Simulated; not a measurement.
Consider the silylene formation by 1,1-elimination: `N=C(S)[SiH2]O` → `N=C(O)S` + `[SiH2]`.

Computed with an electronic-structure code on PBE0-D4/def2-TZVP structures; ΔE is electronic, products minus reactants. CCSD(T)/CBS is the MP2 limit (def2-TZVPP, def2-QZVPP) plus CCSD(T) − MP2 in def2-TZVPP, frozen cores. This one scheme is used for every species. DFT in def2-TZVPP. Each species was taken in one conformer, which may not be the lowest.

CCSD(T)/CBS gives +353.7 kJ/mol.

Q: Another level gave +348.0 kJ/mol. Which?
A. PBE0-D4/def2-TZVPP
B. CCSD(T)/def2-TZVPP
C. r2SCAN-D4/def2-TZVPP
D. CCSD/def2-TZVPP

A: A. PBE0-D4 348.0, CCSD(T)/def2-TZVPP 342.5, r2SCAN-D4 361.6, CCSD/def2-TZVPP 337.6 kJ/mol.

Largest T1 diagnostic among the species: 0.014.

In def2-TZVPP, CCSD(T) changes the Hartree–Fock value by +19.3 kJ/mol (the triples alone add +4.9 kJ/mol) and MP2 changes it by +43.1 kJ/mol. From PBE to PBE0 (25 % exact exchange), in def2-TZVPP and without D4, ΔE moves by +10.2 kJ/mol.

CCSD(T)/CBS has its own doubt, a few kJ/mol and more with outer-core shells, so smaller differences from it don't rank the levels.

Wall-clock times of runs on species here (3 to 7 atoms): CCSD(T)/def2-QZVPP single point, 2.1 s; PBE0-D4/def2-TZVP vibrational analysis (2 runs), 0.9 to 88 s each. They ran on 2 threads of AMD EPYC 7R43 (where recorded). Some hosts were shared, so the times are rough. The program was a development build.
